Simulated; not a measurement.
Species: Hf IV. Configuration: [Xe] 4f14 5d1 (the NIST ground configuration).

All-electron calculation, Dirac Kohn-Sham, PBEsol, spin-unpolarised, spherical densities, finite nucleus; open shells fill j = l - 1/2 first; Fermi nuclear charge, rms radius 5.347 fm. Program: a radial shooting solver on a logarithmic mesh with Libxc functionals.

Energy parts (hartree):
| part | energy |
|---|---|
| total | -15089.4446 |
| kinetic | 16870.9940 |
| electron-nucleus | -37509.4849 |
| Hartree | 5853.4038 |
| exchange-correlation | -304.3576 |

Orbitals (lengths in bohr, moments of r in powers of bohr; <r^-3> diverges for s and p1/2; r(max) is where P^2 peaks; r(90%) holds 90 % of the orbital's charge):
orbital,occ.,eigenvalue (hartree),r(90%),<r^-3>,<r^4>,r(max)
1s1/2,2,-2395.359,0.0345,-,6.633e-07,0.01191
2s1/2,2,-410.2540,0.125,-,0.0001003,0.06828
2p1/2,2,-391.9850,0.110,-,0.00006072,0.05092
2p3/2,4,-348.2125,0.120,14840,0.00008647,0.05755
3s1/2,2,-94.23432,0.306,-,0.003738,0.1925
3p1/2,2,-86.11195,0.298,-,0.003315,0.1804
3p3/2,4,-76.73261,0.318,3317,0.004309,0.1941
3d3/2,4,-62.94147,0.290,571.1,0.002957,0.1524
3d5/2,6,-60.89494,0.296,490.3,0.003204,0.1562
4s1/2,2,-19.76941,0.673,-,0.08950,0.4379
4p1/2,2,-16.43948,0.691,-,0.09876,0.4383
4p3/2,4,-14.29036,0.739,759.9,0.1290,0.4674
4d3/2,4,-8.80844,0.795,113.5,0.1716,0.4660
4d5/2,6,-8.41487,0.812,95.45,0.1871,0.4753
4f5/2,6,-1.65228,1.13,16.04,0.8478,0.4517
4f7/2,8,-1.58799,1.15,15.27,0.9255,0.4570
5s1/2,2,-3.45404,1.63,-,3.058,1.016
5p1/2,2,-2.50395,1.83,-,4.838,1.097
5p3/2,4,-2.21071,1.98,101.9,6.596,1.183
5d3/2,1,-1.00790,2.90,7.654,29.88,1.551
5d5/2,0,-0.98204,2.97,6.349,32.74,1.591

The highest occupied level is 5d3/2 at -27.426 eV. The density falls to 0.001 e/bohr^3 at r = 3.26 bohr. Summed over all electrons, <r^2> = 33.53 bohr^2, which gives a Langevin (diamagnetic) susceptibility term of -26.6 x 10^-6 cm^3/mol. The electron density at the nucleus is 1.207e+06 e/bohr^3. For comparison, the ionisation energy in NIST's Atomic Spectra Database is 33.37 eV (semi-empirical). In exact Kohn-Sham theory the highest level is minus the ionisation energy, but local and semilocal functionals leave it too shallow, through self-interaction and a potential that decays too fast; potentials with the right tail come closer.

Beside tabulated values, note that spin-unpolarised runs miss the spin-polarisation part of the exchange energy of open shells.

The calculation behind this took 0.18 s (wall time) on one thread of Intel Xeon Platinum 8488C. The host was shared with other jobs, which can slow a run.
